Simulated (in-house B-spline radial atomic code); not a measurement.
A run on Sb II (Sb+) (an excited or competing configuration) that did not converge. Method: scalar-relativistic (X2C) B97-1, spin-polarised, spherical fractional occupations, exact exchange averaged over the configuration, Fermi nucleus of rms radius 4.6802 fm; computed with a B-spline radial code for spherical atoms.

Command:
```bash
python run_scf.py task.json out
```
Settings (nuclear radius in fm, mass in u):
```
Z                51
configuration    [Kr] 4d9 5s2 5p2 6d1
hamiltonian      x2c
method           b97_1
spin_polarised   True
nucleus          fermi
rms_radius       4.6802
atomic_mass      120.90381
speed_of_light   137.035999084
exact_exchange   averaged over the configuration
```

First and last ten iterations of the last attempt (damped for 15 steps, keeping 80 % of the old Fock matrix, then DIIS):
```
 iter        energy (Eh)    residual
    1       -6474.694578    4.65e-01
    2       -6476.375745    2.76e-01
    3       -6477.615898    1.72e-01
    4       -6478.177114    1.08e-01
    5       -6478.423874    6.95e-02
    6       -6478.530073    4.42e-02
    7       -6478.575048    2.78e-02
    8       -6478.593995    1.91e-02
    9       -6478.602042    1.38e-02
   10       -6478.605483    1.01e-02
  111       -6478.608535    1.51e-05
  112       -6478.608535    1.39e-06
  113       -6478.608535    1.31e-06
  114       -6478.608535    1.24e-06
  115       -6478.608535    1.18e-06
  116       -6478.608535    2.08e-06
  117       -6478.608535    1.36e-06
  118       -6478.608535    7.92e-07
  119       -6478.608535    5.45e-06
  120       -6478.608535    7.55e-06
 not converged after 120 iterations
```

The smallest residual met was 7.9e-07; the threshold is about 5e-07. Over the last five steps the energy moves by less than 1e-08 hartree, but the orbitals didn't meet the threshold. Time taken, with all properties: 6.9 s on 1 thread of Arm Neoverse V1, on a shared host.
